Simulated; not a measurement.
The numbers below are computed, except where a source is named.
All-electron atom: Np67+ in [Ar] 3d8.

Code: a radial shooting solver on a logarithmic mesh with Libxc functionals. Model: non-relativistic Kohn-Sham, TPSS, spin-polarised, spherical densities, point nucleus; open shells are filled with parallel spins first (spin-orbit coupling, left out, can overturn this in heavy ions); meta-GGA in the generalised Kohn-Sham scheme; relativity is left out, which matters for an element this heavy.

Energy parts (hartree):
part                       energy
total                 -22055.5349
kinetic                22054.0645
electron-nucleus      -46871.4638
Hartree                 3030.7341
exchange-correlation    -268.8697

Orbitals (lengths in bohr, moments of r in powers of bohr):
1s down: occ. 1; eigenvalue (hartree) -3944.558; <r^4> 3.133e-07; <1/r> 92.47
1s up: occ. 1; eigenvalue (hartree) -3944.557; <r^4> 3.133e-07; <1/r> 92.47
2s up: occ. 1; eigenvalue (hartree) -819.4622; <r^4> 0.00004799; <1/r> 22.02
2s down: occ. 1; eigenvalue (hartree) -819.0094; <r^4> 0.00004793; <1/r> 22.03
2p up: occ. 3; eigenvalue (hartree) -799.2139; <r^4> 0.00002968; <1/r> 22.05
2p down: occ. 3; eigenvalue (hartree) -798.8885; <r^4> 0.00002963; <1/r> 22.05
3s up: occ. 1; eigenvalue (hartree) -315.6824; <r^4> 0.001332; <1/r> 9.007
3s down: occ. 1; eigenvalue (hartree) -315.2761; <r^4> 0.001335; <1/r> 8.997
3p up: occ. 3; eigenvalue (hartree) -306.5258; <r^4> 0.001134; <1/r> 8.961
3p down: occ. 3; eigenvalue (hartree) -306.0644; <r^4> 0.001138; <1/r> 8.949
3d up: occ. 5; eigenvalue (hartree) -290.3865; <r^4> 0.0006929; <1/r> 8.874
3d down: occ. 3; eigenvalue (hartree) -289.7601; <r^4> 0.0006963; <1/r> 8.867

The highest occupied level is 3d down at -7884.8 eV. Spin moment in Bohr magnetons: 2. Virial ratio -V/T = 2.00007. The density falls to 0.001 e/bohr^3 at r = 0.51 bohr. The electron density at the nucleus is 5.78e+05 e/bohr^3. For comparison, the ionisation energy in NIST's Atomic Spectra Database is 7950 eV (theoretical). In exact Kohn-Sham theory the highest level is minus the ionisation energy; the functional's error, spin-orbit coupling or QED terms that a run lacks, the filling of open shells and the uncertainty of a tabulated value can all part the two. Summed over all electrons, <r^2> = 0.4237 bohr^2, which gives a Langevin (diamagnetic) susceptibility term of -0.336 x 10^-6 cm^3/mol. The spin density at the nucleus is -11.41 e/bohr^3 (1s -0.16, 2s -30.17, 3s 18.92).

Timing: the calculation behind this took 0.09 s of wall time on one thread (processor not recorded).
